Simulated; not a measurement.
Results of a calculation; reference values are marked as such.
Species: Rn3+. Configuration: [Xe] 4f14 5d10 6s1.5 6p3.5 (fractional occupations, a model configuration). Code: a radial shooting solver on a logarithmic mesh with Libxc functionals. Model: non-relativistic Kohn-Sham, TPSS, spin-polarised, spherical densities, point nucleus; open shells are filled with parallel spins first (spin-orbit coupling, left out, can overturn this in heavy ions); meta-GGA in the generalised Kohn-Sham scheme; relativity is left out, which matters for an element this heavy.

X-ray form factor f0, the Fourier transform of the density (f0(0) = 83):

sin(theta)/lambda (1/angstrom)  f0 (electrons)
0.05                                    82.064
0.1                                     79.501
0.15                                    75.900
0.2                                     71.883
0.25                                    67.880
0.3                                     64.086
0.4                                     57.218
0.5                                     51.194
0.6                                     45.993
0.8                                     37.887
1                                       31.786
1.25                                    25.616
1.5                                     20.838
2                                       15.292

The run behind this took 0.27 s on one thread (processor not recorded).
